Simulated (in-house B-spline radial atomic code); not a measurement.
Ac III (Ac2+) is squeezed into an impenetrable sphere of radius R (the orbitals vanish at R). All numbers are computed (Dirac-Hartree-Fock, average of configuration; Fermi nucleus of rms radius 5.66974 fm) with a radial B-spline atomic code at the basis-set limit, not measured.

Energies in eV above the free ion in [Rn] 7s1:

| R (bohr) | highest level (eV) | [Rn] 7s1 | [Kr] 4d10 4f14 5s2 5p5 5d10 5f1 6s2 6p6 7s1 | [Rn] 5f1 |
| --- | --- | --- | --- | --- |
| 8.59 | -16.6 | 0.03729 | 193.9 | 4.189 |
| 6.83 | -16.3 | 0.4136 | 194.3 | 4.23 |
| 5.03 | -12.9 | 4.004 | 197.7 | 4.899 |
| 4.2 | -6.18 | 12.36 | 205.9 | 7.741 |
| 3.42 | 12.5 | 41.56 | 234.7 | 22.41 |
| 3.09 | 29.3 | 73.51 | 266.4 | 41.46 |
| 2.63 | 72.7 | 174 | 367.3 | 108.5 |
| 2.03 | 217 | 628.3 | 827.4 | 452.1 |
| 1.95 | 253 | 760.1 | 961.3 | 557.1 |
| 1.29 | 1010 | 4730 | 4993 | 3958 |

(1) Does [Kr] 4d10 4f14 5s2 5p5 5d10 5f1 6s2 6p6 7s1 fall below [Rn] 7s1 under compression?

(2) Does [Rn] 5f1 fall below [Rn] 7s1 under compression?

The highest level is first positive in the row R = 3.42 bohr, pushed up by confinement above the zero of the free ion's potential. Each configuration is held fixed and needn't be the lowest in the sphere.

## Answers

(1) No, it stays above over the whole range.

(2) Yes, between R = 5.03 and 4.2 bohr the order changes (near 4.9 bohr by linear interpolation).

Timing: 31 timed runs behind this took 0.74 to 2 s of wall time each (median 0.95 s), on one thread (processor not recorded).
